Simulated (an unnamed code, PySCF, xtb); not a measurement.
Torsion H3–C1–Sn2–H6 in CH6Sn (SMILES [CH3][SnH3]); at each angle all else is relaxed with GFN2-xTB, and the levels are single points there.
Geometry at 60° (charge 0, multiplicity 1):
```csv
atom,x (Å),y (Å),z (Å)
C,-1.1575,-0.0816,0.0110
Sn,0.9842,0.0513,-0.0119
H,-1.5684,0.5474,0.7921
H,-1.4724,-1.1027,0.1923
H,-1.5678,0.2399,-0.9392
H,1.6438,-0.4344,1.4298
H,1.4990,1.6032,-0.2873
H,1.6448,-0.9010,-1.1977
```

On the grid 0° to 120°, 0° is the highest and 60° the lowest point at MP2/CBS(def2-TZVPP, def2-QZVPP) + ΔCCSD(T)/def2-TZVPP.

Correlated levels freeze the cores. Filled d and f shells under p-block atoms count as core. CBS(a, b) extrapolates the correlation energy as X⁻³ and adds the Hartree–Fock energy of set b. Rows in 3-21G, LANL2DZ carry no dispersion term and start afresh at each structure; the Pople sets are all-electron and without relativity. LANL2DZ brings its own core potentials from Na on.

Programs: unnamed code (Gaussian orbitals); PySCF for 3-21G rows, LANL2DZ rows, the dispersion terms; xtb for the GFN methods. Values without a source in brackets are computed. In def2 rows elements past Kr take small-core potentials, without spin–orbit coupling.

| level | energy at 0° less that at 60° (meV) |
|---|---|
| GFN-FF | 45.5 |
| GFN2-xTB | 25.5 |
| HF/3-21G | 17.5 |
| PBE/def2-TZVPP | 20.8 |
| PBE-D4/def2-TZVPP | 20.9 |
| B3LYP/LANL2DZ | 16.7 |
| MP2/def2-SVP | 29.2 |
| CCSD(T)/def2-SVP | 27.5 |
| MP2/CBS(def2-TZVPP, def2-QZVPP) + ΔCCSD(T)/def2-TZVPP | ___ |

Question: Some entries are withheld; supply them.

Answer: 
- MP2/CBS(def2-TZVPP, def2-QZVPP) + ΔCCSD(T)/def2-TZVPP, energy at 0° less that at 60° (meV): 23.4

The unnamed code is a program for electronic structure.
